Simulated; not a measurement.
Species: O VII. Configuration: [He] (the NIST ground configuration).

Method: Dirac Kohn-Sham, LDA (Slater exchange, Perdew-Zunger correlation), spin-unpolarised, spherical densities, point nucleus; computed with a radial shooting solver on a logarithmic mesh with Libxc functionals.

Energy parts (hartree):
part                      energy
total                  -58.67468
kinetic                 58.63766
electron-nucleus      -122.54510
Hartree                  9.50062
exchange-correlation    -4.26787

Orbitals (lengths in bohr, moments of r in powers of bohr; r(90%) holds 90 % of the orbital's charge):
1s1/2: occ. 2; eigenvalue (hartree) -25.27610; r(90%) 0.354
2s1/2: occ. 0; eigenvalue (hartree) -5.28774; r(90%) 1.32
2p1/2: occ. 0; eigenvalue (hartree) -4.95384; r(90%) 1.22
2p3/2: occ. 0; eigenvalue (hartree) -4.95008; r(90%) 1.22

The highest occupied level is 1s1/2 at -687.80 eV. Summed over all electrons, <r^2> = 0.1056 bohr^2, which gives a Langevin (diamagnetic) susceptibility term of -0.0836 x 10^-6 cm^3/mol.

Timing: the calculation behind this took 0.04 s of wall time on one thread (processor not recorded).
